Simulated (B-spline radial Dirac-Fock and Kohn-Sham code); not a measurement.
## Pu⁴⁺: scattering cross sections and density moments

System: Pu⁴⁺, configuration [Rn] 5f3 6d1 (not the ground configuration).

The computed values come from a radial atomic solver: Dirac-Fock densities.

* Sum of ⟨r⟩: 46.07 bohr
* Sum of ⟨r²⟩: 49.68 bohr²
* Sum of ⟨1/r⟩: 816.22 per bohr
* Langevin diamagnetic susceptibility: -39.3 × 10⁻⁶ cm³/mol
* Lamb shielding (α²/3)Σ⟨1/r⟩: 14490 ppm

Coherent scattering is the Thomson cross section weighted by f₀², without anomalous dispersion; incoherent scattering is Klein-Nishina weighted by S. The Lamb formula is the non-relativistic shielding expression. Electron correlation is left out.

```
hν (keV)  coherent (b)  incoherent (b)  incoherent per electron (b)
       1          5252          0.7626                      0.00847
       2          4900           2.509                       0.0279
       5          3609           8.205                       0.0912
  8.0478          2683           12.86                        0.143
      30         659.2           29.12                        0.324
      50         320.3           34.16                        0.380
     100         105.3           36.39                        0.404
    1000         1.565           18.76                        0.208
```

Incoherent scattering overtakes coherent scattering between 100 and 1000 keV.
